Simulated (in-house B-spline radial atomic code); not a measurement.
Radial electron density of Fm+, [Xe] 4f14 5d10 (5f5/2)4 (5f7/2)8 6s2 (6p1/2)1 (6p3/2)4 7s1 (11d3/2)1. Method: Dirac-Hartree-Fock, average of the jj configuration, Fermi nucleus of rms radius 5.88517 fm. Calculated with a B-spline radial code for spherical atoms.

Columns: r (bohr), 4πr²n(r) (electrons per bohr), bar.

```
  0.0002     4.17 #
0.000267    6.392 #
0.000355    9.563 ##
0.000473    14.13 ###
0.000631    20.61 #####
 0.00084    29.53 #######
 0.00112    41.69 #########
 0.00149    57.47 #############
 0.00199    77.49 #################
 0.00265    100.7 #######################
 0.00353    125.2 ############################
 0.00471    147.2 #################################
 0.00627    161.1 ####################################
 0.00836    162.5 ####################################
  0.0111    152.6 ##################################
  0.0148    141.9 ################################
  0.0198    147.6 #################################
  0.0264    174.2 #######################################
  0.0351    196.8 ############################################
  0.0468    185.3 #########################################
  0.0624    161.4 ####################################
  0.0831    177.4 ########################################
   0.111    194.4 ###########################################
   0.148    149.4 #################################
   0.197    129.1 #############################
   0.262    146.6 #################################
   0.349    99.55 ######################
   0.465    54.47 ############
    0.62    50.95 ###########
   0.826    37.53 ########
     1.1    21.61 #####
    1.47     11.4 ###
    1.96    4.515 #
    2.61    1.378 
    3.47   0.4763 
    4.63   0.1428 
    6.17  0.02325 
    8.22 0.001186 
      11  0.01172 
    14.6 0.0006316 
    19.4  0.01354 
    25.9  0.01339 
    34.5 0.0009898 
      46  0.04621 
    61.3 0.007898 
    81.7 3.737e-05 
     109 3.142e-09 
     145 1.723e-15
```

On this grid the curve has 7 maxima, near 0.00836, 0.0351, 0.111, 0.262, 11, 19.4, 46 bohr.

The 5f5/2 radial function P(r) = rR(r), positive near the nucleus, with its small component Q(r) (sign convention: Q ≈ (P' + κP/r)/2c):

```csv
r (bohr),P,Q
0.0148,0.001069,0.001451
0.0264,0.007284,0.005767
0.0468,0.04163,0.01818
0.0831,0.1789,0.03989
0.148,0.4671,0.04605
0.262,0.4522,0.007706
0.465,-0.4457,-0.02542
0.826,-1.062,-0.01382
1.47,-0.6187,-0.001988
2.61,-0.1525,5.618e-05
4.63,-0.01172,2.763e-05
```

Time and hardware: the run behind this took 6.6 s of wall time on one thread (processor not recorded).
